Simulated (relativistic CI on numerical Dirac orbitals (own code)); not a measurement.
Computed by Dirac-Coulomb-Breit CI, separate exchange-only KLI orbitals for each configuration, QED by a radiative potential, unscaled Slater integrals (own radial code, finite nucleus).

The strongest absorption lines from the ground level of an ion, among the configurations computed and to levels below about 7070 eV (vacuum wavelength in nm, gf): 0.24730 (0.15), 0.24851 (0.13), 0.24862 (0.11), 0.27425 (0.18), 0.27435 (0.31), 0.37736 (0.25), 1.0926 (1.7), 6.0368 (0.14).

(1) Which ion is it?
A. Rg LXXXIII
B. Rg LXXXI
C. Rg LXXXV
D. Rf LXXVI

Results:

(1) A. Rg LXXXIII has 29 electrons and the ground level 3d¹⁰4s ²S1/2; the strongest line goes to 3d¹⁰4p ²P°3/2. The pattern of lines fixes the number of electrons, and along that sequence the line energies rise steadily with the charge (about as its square where n changes within one kind of shell, about linearly where n is kept but much faster in heavy ions where fine structure, which grows about as Z⁴, sets the gap, and irregularly where shells cross), which fixes Z. Configurations outside the model, such as inner-shell arrays, can give stronger lines. At this charge energies of transitions that change n are usually good to better than 1 %, and those within a shell (Δn = 0) to a few per cent.

LS names give the leading component of a level, which can be under half, so a name can repeat, a term be missing and a line seem to break the LS rules.

Cost: the run behind this needed 0.91 s (wall time) on one thread (processor not recorded).
